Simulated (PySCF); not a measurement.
Job file and geometry (Å, from GFN2-xTB) of an NMR shielding run on `[GeH3][O]COC[Si@H](C)[SiH3]`, C₃H₁₄GeO₂Si₂, GIAO PBE0/pcSseg-1 NMR shielding, non-relativistic, gas phase (PySCF 2.14.0, density-fitted response routines); density fitting, a coarse starting grid and PySCF grid level 2 are the driver's defaults:

```
$ OMP_NUM_THREADS=1 python probes_run.py task.json out

{"job": {"kind": "nmr", "xc": "PBE0", "basis": "pcSseg-1"}, "charge": 0, "multiplicity": 1}
C      2.384243    -0.922208     1.786355
Si     1.536400    -0.818248     0.070432
Si     2.575000     0.537127    -1.500335
C     -0.193935    -0.029155     0.346531
O     -0.730160     0.097841    -0.975150
C     -1.616748     1.146622    -1.173641
O     -2.929191     0.906453    -0.764413
Ge    -3.510858    -0.346498     0.330408
H      1.863297    -1.594627     2.463836
H      3.405635    -1.281284     1.707364
H      2.425727     0.055437     2.261065
H      1.281406    -2.212891    -0.356179
H      2.191380     0.242781    -2.884651
H      4.043425     0.454795    -1.458085
H      2.247197     1.955514    -1.300492
H     -0.858296    -0.629128     0.994902
H     -0.108892     0.966311     0.807867
H     -1.253676     2.066979    -0.670107
H     -1.636209     1.319633    -2.262184
H     -4.965790    -0.157037     0.055689
H     -2.982810    -1.713926    -0.065736
H     -3.177557    -0.025102     1.784106
```

**Question.** Write the output of this run.

**Answer.** 
```
coarse grid: 80752 points
cycle   1  E = -2927.8965767224  dE = -1.070e-01  |g| = 1.205e+00  |ddm| = 4.134e+00
cycle   2  E = -2927.6582847951  dE =  2.383e-01  |g| = 1.625e+00  |ddm| = 1.828e+00
cycle   3  E = -2928.0615409788  dE = -4.033e-01  |g| = 2.587e-01  |ddm| = 1.335e+00
cycle   4  E = -2928.0725037140  dE = -1.096e-02  |g| = 8.189e-02  |ddm| = 2.087e-01
cycle   5  E = -2928.0734194604  dE = -9.157e-04  |g| = 2.540e-02  |ddm| = 6.535e-02
cycle   6  E = -2928.0735233251  dE = -1.039e-04  |g| = 6.733e-03  |ddm| = 2.197e-02
cycle   7  E = -2928.0735307568  dE = -7.432e-06  |g| = 9.960e-04  |ddm| = 5.809e-03
final grid: 168144 points
cycle   8  E = -2928.0735756815  dE = -2.868e-08  |g| = 1.169e-03  |ddm| = 3.261e-03
cycle   9  E = -2928.0735754812  dE =  2.003e-07  |g| = 1.527e-03  |ddm| = 2.401e-03
cycle  10  E = -2928.0735760091  dE = -5.279e-07  |g| = 1.571e-04  |ddm| = 1.283e-03
cycle  11  E = -2928.0735760138  dE = -4.713e-09  |g| = 2.334e-05  |ddm| = 1.505e-04
cycle  12  E = -2928.0735760139  dE = -1.050e-10  |g| = 4.060e-06  |ddm| = 2.173e-05
converged SCF energy = -2928.0735760139

GIAO shielding tensors (ppm)
atom      isotropic    diamagn.    paramagn.     s11        s22        s33       span
  0 C      193.219     252.731     -59.512    190.075    193.972    195.609      5.535
  1 Si     391.039     882.236    -491.197    352.301    399.138    421.677     69.376
  2 Si     463.915     880.879    -416.964    452.519    456.447    482.779     30.260
  3 C      116.183     256.468    -140.285     74.989     96.995    176.564    101.576
  4 O      259.298     401.925    -142.627    184.131    282.211    311.553    127.422
  5 C       83.367     243.640    -160.273     59.469     80.598    110.034     50.564
  6 O      285.124     403.108    -117.984    212.001    254.726    388.645    176.644
  7 Ge    1426.111    2756.361   -1330.251   1297.538   1362.235   1618.560    321.022
  8 H       31.335      30.934       0.401     26.208     28.957     38.839     12.630
  9 H       31.585      28.422       3.163     26.616     28.599     39.540     12.924
 10 H       31.695      31.743      -0.048     27.142     29.675     38.268     11.126
 11 H       27.093      30.729      -3.635     24.079     25.575     31.626      7.547
 12 H       28.142      29.723      -1.581     24.463     26.376     33.587      9.123
 13 H       28.365      28.949      -0.584     24.701     25.976     34.419      9.719
 14 H       28.387      30.391      -2.004     24.824     27.257     33.081      8.257
 15 H       27.209      35.997      -8.788     21.489     28.999     31.138      9.649
 16 H       28.829      36.244      -7.415     25.375     29.321     31.790      6.416
 17 H       26.801      32.080      -5.279     20.842     28.314     31.247     10.405
 18 H       26.007      29.836      -3.829     20.004     27.409     30.607     10.602
 19 H       26.906      27.816      -0.909     19.423     22.320     38.976     19.553
 20 H       26.258      29.637      -3.379     19.731     23.343     35.700     15.969
 21 H       26.326      29.447      -3.121     20.018     22.771     36.190     16.172
```

Relativistic effects, spin–orbit coupling among them, are left out; they matter for Ge and for the light atoms bonded to it.

Size and cost of the density-fitted run: 244 basis functions, 110 s wall time on 1 thread of an Arm Neoverse N1, shared host; peak memory 1.1 GiB.
